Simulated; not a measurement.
Molecular dynamics, step by step

CH3BClF, closed shell, PBE0-D4/def2-SVP. Settings (timestep in fs, temperature in K; T counts 15 degrees of freedom):

```yaml
hamiltonian: {xc: pbe0, dispersion: d4}
md: {n_steps: 30, timestep: 0.75, temperature: 1000, ensemble: nve, seed: 437, initial_velocities: maxwell_boltzmann}
```

Start, the saddle point found with PBE0-D4 in triple zeta (not stationary at another level):

```
7
angstrom
B 0.3497 0.2493 0.5450
F 0.4702 -1.4727 0.5777
C -0.5738 0.3991 -0.5228
H 0.2342 -1.1307 -0.3647
Cl 1.5443 0.9294 1.5622
H -0.6302 1.3169 -1.0958
H -1.3944 -0.2913 -0.7017
```

```tsv
step	time (fs)	potential energy less the start (meV)	kinetic energy (meV)	T (K)
0	0.00	0.0	646.3	1000
2	1.50	140.3	513.6	795
4	3.00	318.0	340.6	527
6	4.50	259.0	396.6	614
8	6.00	141.8	506.0	783
10	7.50	326.4	328.4	508
12	9.00	393.7	264.9	410
14	10.50	197.6	449.3	695
16	12.00	309.8	344.1	532
18	13.50	456.9	201.7	312
20	15.00	363.1	293.1	453
22	16.50	173.8	474.5	734
24	18.00	274.5	378.2	585
26	19.50	354.4	305.6	473
28	21.00	133.1	513.4	794
30	22.50	225.9	427.1	661
```

Step 6, positions (Å) and forces (eV/Å):

```
atom       x       y       z      Fx      Fy      Fz
  B1   0.360   0.209   0.517   0.652   0.450   0.850
  F2   0.463  -1.482   0.583   0.342  -0.396  -0.139
  C3  -0.576   0.437  -0.493  -2.518  -0.597  -2.429
  H4   0.461  -1.289  -0.393  -0.394   0.080   0.450
 Cl5   1.541   0.937   1.561  -0.035  -0.233  -0.100
  H6  -0.613   1.369  -1.126  -0.035  -0.766   0.858
  H7  -1.461  -0.314  -0.752   1.987   1.462   0.511
```

Step 16, positions (Å) and forces (eV/Å):

| atom | x | y | z | Fx | Fy | Fz |
| --- | --- | --- | --- | --- | --- | --- |
| B1 | 0.388 | 0.169 | 0.491 | -0.494 | 1.327 | -0.220 |
| F2 | 0.457 | -1.508 | 0.592 | 0.360 | -0.501 | 0.506 |
| C3 | -0.601 | 0.493 | -0.479 | -0.894 | -1.053 | -1.259 |
| H4 | 0.687 | -1.522 | -0.327 | -0.236 | -0.009 | -0.185 |
| Cl5 | 1.535 | 0.948 | 1.557 | -0.018 | -0.486 | -0.112 |
| H6 | -0.605 | 1.476 | -1.027 | -0.220 | -0.852 | 0.721 |
| H7 | -1.388 | -0.300 | -0.843 | 1.502 | 1.574 | 0.548 |

Step 20, positions (Å) and forces (eV/Å):

| atom | x | y | z | Fx | Fy | Fz |
| --- | --- | --- | --- | --- | --- | --- |
| B1 | 0.394 | 0.171 | 0.478 | -0.531 | 1.232 | -0.210 |
| F2 | 0.458 | -1.523 | 0.599 | 0.490 | -0.407 | -0.102 |
| C3 | -0.604 | 0.511 | -0.476 | -1.086 | -1.173 | -1.398 |
| H4 | 0.734 | -1.611 | -0.309 | -0.339 | 0.070 | 0.382 |
| Cl5 | 1.532 | 0.950 | 1.555 | -0.011 | -0.517 | -0.108 |
| H6 | -0.626 | 1.538 | -0.955 | -0.218 | -1.173 | 0.646 |
| H7 | -1.375 | -0.305 | -0.893 | 1.695 | 1.970 | 0.790 |

Last step (30):

B1  (0.392, 0.216, 0.440)
F2  (0.468, -1.565, 0.619)
C3  (-0.599, 0.540, -0.471)
H4  (0.771, -1.827, -0.232)
Cl5  (1.526, 0.950, 1.549)
H6  (-0.756, 1.628, -0.693)
H7  (-1.284, -0.196, -1.059)
(Å)

Hardware: 2 CPU threads of an Intel Xeon Platinum 8259CL, shared host. Wall time about 55 s.
